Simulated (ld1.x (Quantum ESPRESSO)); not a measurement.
# Tc (Z = 43) RRKJ: all-electron and pseudo phase curves

technetium (Tc), norm-conserving RRKJ (Kleinman–Bylander form), made with ld1.x (Quantum ESPRESSO) 7.5 (LDA (PZ), scalar-relativistic). Core [Ar] 3d10 4s2, reference 4p6 4d5 5s1.75 5p0 (charge +0.25). Waves: 5s (bound): rc 2.90 bohr; 4d (bound): rc 1.50 bohr; 4p (bound): rc 1.80 bohr. Local part: the p channel. Core correction: none. rho0 = 0.001.

The phase is arctan(r·u′/u) with u = r·R(r), unwrapped; energies in Ry, scanned from -5 to 5 Ry. A pole is an energy at which the radial function vanishes at the test radius. The pseudo phase is shifted by a multiple of π to meet the all-electron one at the reference energy, and phase errors are pseudo minus all-electron; the curves can meet again beyond the range given. Levels narrower than the energy grid can be missing from the lists of poles.

```tsv
channel	radius (bohr)	reference energy (Ry)	poles, all-electron	poles, pseudo	unbroken range about the reference energy with phases within 0.05 rad	phase error 1 Ry above the reference energy (rad)
s	3.14	-0.50	0.73	-3.70, 0.71	-3.7 to 2.0	-0.004
p	3.14	-3.47	-3.45, 1.65	-3.45, 1.50	below -0.4	-0.000
d	3.14	-0.63	-0.47, 3.43	-0.47, 3.30	below 1.1	-0.004
```

Note: ghost state, extra bound levels that the all-electron valence spectrum of the same l lacks: s at -50.6 eV. A true bound ghost makes a file unfit for plane-wave use.

Phases in the d channel:

```tsv
E (Ry)	all-electron	pseudo
-5.00	1.426	1.426
-4.74	1.422	1.422
-4.48	1.417	1.417
-4.22	1.413	1.413
-3.96	1.407	1.407
-3.70	1.401	1.401
-3.44	1.394	1.394
-3.18	1.387	1.387
-2.92	1.378	1.378
-2.66	1.367	1.367
-2.40	1.355	1.355
-2.14	1.339	1.339
-1.88	1.319	1.319
-1.62	1.291	1.291
-1.36	1.248	1.247
-1.10	1.160	1.159
-0.84	0.801	0.800
-0.58	-1.359	-1.359
-0.32	-1.689	-1.690
-0.06	-1.798	-1.799
0.20	-1.884	-1.887
0.46	-1.988	-1.993
0.72	-2.151	-2.164
0.98	-2.470	-2.505
1.24	-3.134	-3.214
1.50	-3.869	-3.931
1.76	-4.242	-4.276
2.02	-4.420	-4.443
2.28	-4.521	-4.539
2.54	-4.587	-4.602
2.80	-4.634	-4.647
3.06	-4.671	-4.684
3.32	-4.701	-4.714
3.58	-4.728	-4.742
3.84	-4.753	-4.769
4.10	-4.777	-4.797
4.36	-4.803	-4.828
4.62	-4.833	-4.865
4.88	-4.868	-4.914
```

The calculation behind this needed 2 s (wall time) on one thread (processor not recorded).
